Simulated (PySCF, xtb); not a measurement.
C2H9FSi2, SMILES C[SiH2][Si@H](C)F.

xtb with GFN2-xTB at its own geometry gives an orbital gap of 4.45 eV and a dipole moment of 2.21 D.

Coordinates come from a PBE0-D3(BJ)/def2-SVP optimisation. The structure was generated by enumeration; whether it is a known compound was not checked. Other conformers were not sampled.

Problem. What does PySCF with r2SCAN/def2-TZVP give? (The exact figures need the calculation; the answer reports its results.)

Solution. gap 6.03 eV (levels -6.86 and -0.83 eV), dipole 2.42 D.
